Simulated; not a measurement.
CrCl tetracyanoporphyrin (C₂₄H₈ClCrN₈), relaxed as a quartet with UKS PBE-D4/def2-SVP, starting from the force-field geometry. Force threshold 0.03 eV/Å.

Single mean-field runs in def2-SVP are fitted with def2-universal-jkfit.

Start:

Cartesian coordinates in Å:
```
N 5.804 -0.846 1.660
C 4.715 -0.692 1.314
C 3.327 -0.513 0.947
C 2.424 -0.204 1.968
C 2.703 -0.035 3.334
C 1.531 0.263 4.007
C 0.478 0.320 3.079
N 1.036 0.022 1.806
C -0.856 0.603 3.320
C -1.240 0.847 4.706
N -1.491 1.089 5.821
C -1.901 0.628 2.408
C -3.249 0.888 2.658
C -3.952 0.856 1.448
C -3.067 0.520 0.429
N -1.770 0.403 1.023
C -3.341 0.372 -0.950
C -4.732 0.559 -1.334
N -5.822 0.716 -1.636
C -2.447 0.044 -1.945
C -2.737 -0.108 -3.303
C -1.551 -0.430 -3.984
C -0.537 -0.442 -3.059
N -1.044 -0.169 -1.784
C 0.838 -0.736 -3.317
C 1.180 -0.989 -4.700
N 1.475 -1.229 -5.787
C 1.885 -0.777 -2.385
C 3.222 -1.059 -2.640
C 3.939 -0.998 -1.430
C 3.026 -0.668 -0.391
N 1.742 -0.536 -0.996
H 3.669 -0.143 3.810
H 1.440 0.446 5.072
H -3.683 1.131 3.623
H -5.010 1.006 1.371
H -3.707 0.003 -3.766
H -1.488 -0.614 -5.056
H 3.667 -1.283 -3.587
H 5.006 -1.157 -1.309
Cr 0.060 0.362 -0.061
Cl 0.457 2.548 -0.386
```

```json
{"step": "1", "energy (eV)": "-77796.0056", "largest force component (eV/Å)": "3.821", "SCF passes": "54"}
{"step": "2", "energy (eV)": "-77797.3811", "largest force component (eV/Å)": "1.493", "SCF passes": "35"}
{"step": "3", "energy (eV)": "-77797.5684", "largest force component (eV/Å)": "0.454", "SCF passes": "28"}
{"step": "4", "energy (eV)": "-77797.6019", "largest force component (eV/Å)": "0.184", "SCF passes": "26"}
{"step": "5", "energy (eV)": "-77797.6152", "largest force component (eV/Å)": "0.103", "SCF passes": "26"}
{"step": "6", "energy (eV)": "-77797.6161", "largest force component (eV/Å)": "0.032", "SCF passes": "27"}
{"step": "7", "energy (eV)": "-77797.6162", "largest force component (eV/Å)": "0.011", "SCF passes": "19"}
```

Force components are those of the run's own axes.

End:

```xyz
42

N     5.7749   -0.8071    1.6379
C     4.6529   -0.6639    1.3221
C     3.2834   -0.4944    0.9381
C     2.3587   -0.1813    1.9552
C     2.7078   -0.0286    3.3487
C     1.5465    0.2774    4.0098
C     0.5023    0.3080    3.0120
N     1.0072    0.0148    1.7626
C    -0.8496    0.5951    3.2908
C    -1.1960    0.8776    4.6516
N    -1.4806    1.1048    5.7681
C    -1.8878    0.6254    2.3375
C    -3.2675    0.9168    2.6513
C    -3.9570    0.8569    1.4679
C    -2.9900    0.5295    0.4458
N    -1.7316    0.3788    0.9897
C    -3.3034    0.3812   -0.9207
C    -4.6685    0.5754   -1.3085
N    -5.7886    0.7304   -1.6257
C    -2.3809    0.0557   -1.9359
C    -2.7302   -0.0976   -3.3293
C    -1.5690   -0.4051   -3.9901
C    -0.5248   -0.4356   -2.9924
N    -1.0337   -0.1644   -1.7395
C     0.8290   -0.7118   -3.2729
C     1.1794   -0.9721   -4.6371
N     1.4659   -1.1901   -5.7549
C     1.8653   -0.7533   -2.3179
C     3.2449   -1.0450   -2.6316
C     3.9346   -0.9837   -1.4484
C     2.9678   -0.6554   -0.4265
N     1.7052   -0.5285   -0.9666
H     3.7180   -0.1452    3.7570
H     1.3963    0.4667    5.0786
H    -3.6479    1.1364    3.6552
H    -5.0263    1.0166    1.2894
H    -3.7407    0.0166   -3.7372
H    -1.4195   -0.5980   -5.0584
H     3.6247   -1.2684   -3.6349
H     5.0035   -1.1459   -1.2695
Cr    0.0251    0.1426   -0.0220
Cl    0.4004    2.2689   -0.3494
```

By distances, no bond broke or formed. The bond that changes most is N8–Cr41, from 2.13 to 2.04 Å (atoms count from 1).

No frequencies were taken in this run, so the end may be a saddle point.

Run time 41 s (2 threads of AMD EPYC 7R13 on a shared host and a share (18 GiB) of an NVIDIA H100 80GB HBM3).
